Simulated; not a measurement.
Input (r2SCAN/def2-TZVP):

Input:
```yaml
crystal:
  periodic: [false, false, false]
  atoms:
    - {symbol: N, position_ang: [-1.09895445, 0.24210559, 0.04933160]}
    - {symbol: C, position_ang: [0.18292093, 0.38685930, -0.06554635]}
    - {symbol: O, position_ang: [1.06504916, -0.54321309, -0.00639096]}
    - {symbol: H, position_ang: [-1.55012573, -0.65357977, 0.20314888]}
    - {symbol: H, position_ang: [-1.70318167, 1.05336799, -0.01456906]}
    - {symbol: H, position_ang: [0.59089722, 1.37957484, -0.22917117]}
    - {symbol: H, position_ang: [0.73717246, -1.44955323, 0.13967593]}
basis:
  gaussian:
    orbitals: def2-TZVP
hamiltonian:
  xc: {name: r2SCAN}
total_charge: 1
relax: {f_tol: 0.003, max_steps: 100}
```

Output:

```
WARN dft: RAYON_NUM_THREADS=1 ignored (pool sized by the plan → 1); use --threads N
Functional definition: r2SCAN
integrals: 0.03 GiB planned
662 factors; their error is unknown
mean field: 0.30 GiB planned
mean field evaluation 1: about -4617.7402 eV, gradient 9.1e1 eV
mean field evaluation 2: about -4606.4468 eV, gradient 1.2e2 eV
mean field evaluation 4: about -4631.2556 eV, gradient 9.8e0 eV
mean field evaluation 8: about -4631.4159 eV, gradient 4.4e-1 eV
mean field evaluation 16: about -4631.4161 eV, gradient 1.6e-5 eV
mean field -4631.41613240 eV, -170.2014035791 hartree, gradient 1.6e-5 eV, S^2 0.000000; 0 other end points of the search recorded, 0 dependent functions left out
the calculation of the forces begins
reference -4631.41613984 eV, -170.2014038524 hartree; 12, 12 occupied and 105, 105 virtual orbitals, 662 factors
relax step   1: F+E_penalty+E_count = -4631.41613240 eV  Δ(F+E_penalty+E_count) = +0.000e0 eV  max|allowed force component| = 7.342e-2 eV/Å  Δτ_max = 0.0000 Å  (29 SCF iters, accepted)
these checks for a lower state are left out or cut short: starts, cluster_reference, orbital_swaps, neighbouring_geometries, increment
integrals: 0.03 GiB planned
662 factors; their error is unknown
mean field: 0.30 GiB planned
mean field -4631.41652065 eV, -170.2014178469 hartree, gradient 1.5e-5 eV, S^2 0.000000; 0 other end points of the search recorded, 0 dependent functions left out
the calculation of the forces begins
reference -4631.41652808 eV, -170.2014181201 hartree; 12, 12 occupied and 105, 105 virtual orbitals, 662 factors
relax step   2: F+E_penalty+E_count = -4631.41652065 eV  Δ(F+E_penalty+E_count) = -3.882e-4 eV  max|allowed force component| = 6.141e-2 eV/Å  Δτ_max = 0.0049 Å  (35 SCF iters, accepted)
these checks for a lower state are left out or cut short: starts, cluster_reference, orbital_swaps, neighbouring_geometries, increment
integrals: 0.03 GiB planned
662 factors; their error is unknown
mean field: 0.30 GiB planned
mean field evaluation 32: about -4631.4168 eV, gradient 1.5e-5 eV
mean field -4631.41676591 eV, -170.2014268602 hartree, gradient 1.5e-5 eV, S^2 0.000000; 0 other end points of the search recorded, 0 dependent functions left out
the calculation of the forces begins
reference -4631.41677334 eV, -170.2014271332 hartree; 12, 12 occupied and 105, 105 virtual orbitals, 662 factors
relax step   3: F+E_penalty+E_count = -4631.41676591 eV  Δ(F+E_penalty+E_count) = -2.453e-4 eV  max|allowed force component| = 1.123e-2 eV/Å  Δτ_max = 0.0088 Å  (34 SCF iters, accepted)
these checks for a lower state are left out or cut short: starts, cluster_reference, orbital_swaps, neighbouring_geometries, increment
integrals: 0.03 GiB planned
662 factors; their error is unknown
mean field: 0.30 GiB planned
mean field -4631.41676834 eV, -170.2014269494 hartree, gradient 1.5e-5 eV, S^2 0.000000; 0 other end points of the search recorded, 0 dependent functions left out
the calculation of the forces begins
reference -4631.41677577 eV, -170.2014272224 hartree; 12, 12 occupied and 105, 105 virtual orbitals, 662 factors
relax step   4: F+E_penalty+E_count = -4631.41676834 eV  Δ(F+E_penalty+E_count) = -2.427e-6 eV  max|allowed force component| = 3.358e-3 eV/Å  Δτ_max = 0.0003 Å  (35 SCF iters, accepted)
these checks for a lower state are left out or cut short: starts, cluster_reference, orbital_swaps, neighbouring_geometries, increment
integrals: 0.03 GiB planned
662 factors; their error is unknown
mean field: 0.30 GiB planned
mean field -4631.41676860 eV, -170.2014269591 hartree, gradient 1.5e-5 eV, S^2 0.000000; 0 other end points of the search recorded, 0 dependent functions left out
the calculation of the forces begins
reference -4631.41677603 eV, -170.2014272321 hartree; 12, 12 occupied and 105, 105 virtual orbitals, 662 factors
relax step   5: F+E_penalty+E_count = -4631.41676860 eV  Δ(F+E_penalty+E_count) = -2.640e-7 eV  max|allowed force component| = 4.961e-4 eV/Å  Δτ_max = 0.0001 Å  (35 SCF iters, accepted)
integrals: 0.03 GiB planned
662 factors; their error is unknown
mean field: 0.30 GiB planned
mean field evaluation 64: about -4631.4165 eV, gradient 4.4e-1 eV
mean field -4631.41676860 eV, -170.2014269591 hartree, gradient 1.5e-5 eV, S^2 0.000000; 1 other end points of the search recorded, 0 dependent functions left out
the calculation of the forces begins
reference -4631.41677603 eV, -170.2014272321 hartree; 12, 12 occupied and 105, 105 virtual orbitals, 662 factors
Total energy: -4631.41677603 eV, -170.2014272321 hartree
Atom 0 at    -1.097610     0.239678     0.049557 Å, force     0.000496    -0.000007    -0.000036 eV/Å
Atom 1 at     0.184798     0.387589    -0.065784 Å, force    -0.000390     0.000037     0.000024 eV/Å
Atom 2 at     1.066972    -0.542629    -0.006613 Å, force     0.000085     0.000009    -0.000008 eV/Å
Atom 3 at    -1.546027    -0.657405     0.203357 Å, force    -0.000060     0.000032     0.000000 eV/Å
Atom 4 at    -1.701945     1.050799    -0.014316 Å, force    -0.000081    -0.000000     0.000006 eV/Å
Atom 5 at     0.592716     1.381632    -0.229583 Å, force    -0.000004    -0.000059     0.000008 eV/Å
Atom 6 at     0.724874    -1.444101     0.139860 Å, force    -0.000045    -0.000011     0.000005 eV/Å
Dipole moment:    -0.564852    -0.031990     0.046353 e Å
```
